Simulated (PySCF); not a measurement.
H3F2GaS (SMILES S.[F][GaH][F]), singlet, at the geometry of the source list. Base run: M062X/6-31G run with PySCF.

PySCF was given this input:
```python
from pyscf import gto, scf, dft, solvent

mol = gto.M(
    atom='''
Ga    0.21930000   -0.59790000   -0.80100000
H    -0.05470000   -2.07680000   -0.73160000
F     1.74600000   -0.03750000   -0.10290000
F    -0.31900000    0.31540000   -2.18730000
S    -1.07140000    0.72160000    0.98820000
H    -0.44180000    0.06910000    1.96840000
H    -0.07840000    1.60630000    0.86610000
''',
    basis='6-31g',
    verbose=4,
)

mf = dft.RKS(mol)
mf.xc = 'm062x'
mf.kernel()
```

The base run was repeated with changes; each row names its change, and settings that it needs were set with it.

```tsv
change	ΔE vs base (kcal/mol)	dipole (D)	HOMO-LUMO gap (eV)
base	0.000	4.44	10.84
model = IEF-PCM; solvent = dimethylsulfoxide; vdw_scale = 1.4	-8.57	5.01	11.07
model = IEF-PCM; solvent = dimethylsulfoxide; r_probe = 0.5	[?]	[?]	[?]
model = IEF-PCM; solvent = dimethylsulfoxide; lebedev_order = 41	-14.94	5.17	11.08
model = IEF-PCM; solvent = tetrahydrofuran	[?]	[?]	11.08
model = COSMO; solvent = dimethylsulfoxide	-14.88	5.16	11.09
model = IEF-PCM; solvent = dimethylsulfoxide; lebedev_order = 11	-14.74	5.15	11.07
model = IEF-PCM; solvent = dimethylsulfoxide; vdw_scale = 1.1	-20.73	5.24	11.01
model = SS(V)PE; solvent = dimethylsulfoxide	-14.71	5.15	11.09
model = IEF-PCM; solvent = acetonitrile	-14.77	5.16	11.08
model = IEF-PCM; solvent = chloroform	[?]	[?]	11.07
model = IEF-PCM; solvent = dimethylsulfoxide	-14.92	5.16	11.08
```

Problem. Fill in the missing entries.

Solution. 
- model = IEF-PCM; solvent = dimethylsulfoxide; r_probe = 0.5, ΔE vs base (kcal/mol): -6.23
- model = IEF-PCM; solvent = dimethylsulfoxide; r_probe = 0.5, dipole (D): 4.91
- model = IEF-PCM; solvent = dimethylsulfoxide; r_probe = 0.5, HOMO-LUMO gap (eV): 11.04
- model = IEF-PCM; solvent = tetrahydrofuran, ΔE vs base (kcal/mol): -12.48
- model = IEF-PCM; solvent = tetrahydrofuran, dipole (D): 5.05
- model = IEF-PCM; solvent = chloroform, ΔE vs base (kcal/mol): -10.96
- model = IEF-PCM; solvent = chloroform, dipole (D): 4.97

The base is the gas phase, so ΔE is the electrostatic part of solvation at a fixed geometry, without cavity and dispersion terms.
